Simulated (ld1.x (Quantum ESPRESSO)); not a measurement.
Cutoff test, radium (Ra), TM

| Quantity | Value |
| --- | --- |
| Element | radium (Ra) |
| Generator | ld1.x (Quantum ESPRESSO) 7.5 |
| Type | norm-conserving Troullier–Martins (Kleinman–Bylander form) |
| Functional | PBE |
| Relativity | scalar-relativistic |
| Frozen core | [Xe] 4f14 5d10 |
| Valence charge | 10 |
| Reference configuration | 6s2 6p6 6d0 7s2 7p0 |
| Partial waves | 6s (bound): rc 2.95 bohr; 6p (bound): rc 3.55 bohr; 6d (bound, empty): rc 4.05 bohr |
| Local potential | all-electron potential smoothed inside 3.65 bohr (lloc = -1) |
| Core correction | Bessel-smoothed model core inside 3.60 bohr |

Occupied shells without a wave of their own: 7s. They enter only through the test configuration that unscreens the potential, and ld1.x also counts them in the model core charge.

The pseudo-atom Hamiltonian at the reference potential is diagonalised in spherical Bessel functions j_l(qr) that vanish at 20 bohr, with q² up to the cutoff. All-electron valence levels (Ry): 6s -2.5699, 7s -0.2412, 6p -1.2185, 7p -0.0741, 6d -0.0964.

How do the lowest levels (Ry) of each channel move with the cutoff, and are there ghosts?

| cutoff (Ry) | s #1 | s #2 | p #1 | p #2 | d #1 | f #1 | f #2 | Σ f·Δε (mRy) |
| --- | --- | --- | --- | --- | --- | --- | --- | --- |
| 8 | -2.5605 | -0.3073 | -1.2180 | -0.0754 | -0.0963 | 0.0833 | 0.1877 | 25.2 |
| 10 | -2.5669 | -0.3085 | -1.2184 | -0.0756 | -0.0964 | 0.0833 | 0.1877 | 7.8 |
| 15 | -2.5690 | -0.3088 | -1.2185 | -0.0756 | -0.0964 | 0.0833 | 0.1877 | 2.0 |
| 18 | -2.5694 | -0.3088 | -1.2185 | -0.0756 | -0.0964 | 0.0833 | 0.1877 | 1.1 |
| 25 | -2.5699 | -0.3088 | -1.2185 | -0.0756 | -0.0964 | 0.0833 | 0.1877 | 0.1 |
| 30 | -2.5699 | -0.3088 | -1.2185 | -0.0756 | -0.0964 | 0.0833 | 0.1877 | 0.0 |
| 400 | -2.5699 | -0.3088 | -1.2185 | -0.0756 | -0.0964 | 0.0833 | 0.1877 | 0.0 |

Result: no extra level below or beside the all-electron valence levels (s, p, d, f tested); 10 mRy is reached at 10 Ry and 1 mRy at 21 Ry.

The potential misses its own reference levels by up to 0.9 eV. ld1.x takes every shell without a wave as core, so the model core holds the 7s electrons as well and exchange and correlation see them twice. This cancels in the reference configuration, but the file is broken for other ones, and its errors say nothing about a proper core correction. Its largest configuration-test error is -4104 meV.

The calculation behind this needed 2.6 s on one thread (processor not recorded).
